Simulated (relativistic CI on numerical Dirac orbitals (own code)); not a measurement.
Calculated at this level of theory: Dirac-Coulomb-Breit CI, orbitals from a KLI potential per configuration, model QED (radiative potential, 1s self-energy scaled to tabulated hydrogen-like ionisation energies up to Z = 110 and extrapolated), unscaled Slater integrals (own radial code, finite nucleus).

The strongest absorption lines from the ground level of an ion, among the configurations computed and to levels below about 982 eV (vacuum wavelength in nm, gf): 2.0014 (0.17), 2.0354 (5.4), 2.0543 (3.2), 2.1687 (0.95), 2.3283 (0.23), 2.3326 (0.34), 2.3590 (0.3), 2.3798 (0.049).

(1) Which ion is it?
A. Mc74+
B. Mc76+
C. Lr64+
D. Mt70+

Answers

(1) B. Mc76+ has 39 electrons and the ground level 4s2.4p6.4d3 2D_3/2; the strongest line goes to 4s2.4p6.4d2.4f 4G°_5/2. The pattern of lines fixes the number of electrons, and along that sequence the line energies rise steadily with the charge (about as its square where n changes within one kind of shell, about linearly where n is kept but much faster in heavy ions where fine structure, which grows about as Z⁴, sets the gap, and irregularly where shells cross), which fixes Z. Configurations outside the model, such as inner-shell arrays, can give stronger lines. At this charge energies of transitions that change n are usually good to better than 1 %, and those within a shell (Δn = 0) to a few per cent.

LS names give the leading component of a level, which can be under half, so a name can repeat, a term be missing and a line seem to break the LS rules.

Time and hardware: the run behind this took 1.5 s of wall time on one thread of Arm Neoverse V2. The host was shared with other jobs, which can slow a run.
